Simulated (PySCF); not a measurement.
## Excitation energy of Po by level of theory

Po [Xe] 4f14 5d10 6s2 6p4 (3P) → Po [Xe] 4f14 5d10 6s2 6p3 7s1, s spin flipped, as a difference of total energies. Computed with PySCF 2.14 in aug-cc-pVTZ-PP with one added diffuse shell each of d, f type with ECP60MDF (6s5p5d3f, 67 functions), with scalar relativity through the core potential. Correlated levels: valence: 5s2 5p6 5d10 frozen. The calculations carry no spin-orbit coupling.

```
           method  excitation energy (cm⁻¹)
              UHF                     36492
              LDA                     41330
              PBE                     40338
             PBE0                     40749
           r2SCAN                     39021
             PW91                     40630
          wB97M-V                     40738
            B97-3                     39669
        BHandHLYP                     41139
    MP2 (valence)                     38979
SCS-MP2 (valence)                     39301
```

Spin-orbit coupling is strong in these open shells (close to jj coupling). The scalar numbers leave it out and a first-order estimate fails, so it can dominate the gap to the real levels.

The upper determinant mixes two multiplicities, so it lies between the two terms.

The promoted electron is Rydberg-like, and one or two diffuse shells describe it only roughly, which tends to raise the upper state.
